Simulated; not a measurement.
Reactions of CH5F2NOSi, SMILES `N[SiH](F)OCF`.

Program: an electronic-structure code. Geometries: PBE0-D4/def2-TZVP. ΔE: electronic, gas phase. CCSD(T)/CBS is the MP2 limit (def2-TZVPP, def2-QZVPP) plus CCSD(T) − MP2 in def2-TZVPP, frozen cores. This one scheme is used for every species. Each species was taken in one conformer, which may not be the lowest.

Task: Order these by ΔE at CCSD(T)/CBS, lowest first. (Best estimate.)
A. `N[SiH](F)OCF` + H₂S → `N[SiH](F)S` + `OCF`
B. `N[SiH](F)OCF` + `CBO` → `CBO[SiH](N)F` + `OCF`
C. `N[SiH](F)OCF` + `BF` → `FBCF` + `N[SiH](O)F`
D. `N[SiH](F)OCF` + `N[SiH](O)F` → `N[Si@@H](F)O[Si@@H](N)F` + `OCF`
E. `N[SiH](F)OCF` + `N[SiH](N)F` → `N[Si@H](F)N[Si@H](N)F` + `OCF`
F. `N[SiH](F)OCF` + `S[SiH2]Cl` → `FCS[SiH2]Cl` + `N[SiH](O)F`

Result: C (-12.4 kcal/mol), D (-5.5 kcal/mol), F (-2.0 kcal/mol), B (+0.1 kcal/mol), E (+6.9 kcal/mol), A (+10.4 kcal/mol).

Largest T1 diagnostic: 0.013, for `BF`.

Wall-clock times of runs on species here: PBE0-D4/def2-TZVP vibrational analysis (9 runs), 2.1 s to 1.8 min each. They ran on 2 threads of various AMD EPYC and Arm Neoverse processors (where recorded). Some shared hosts; development build.
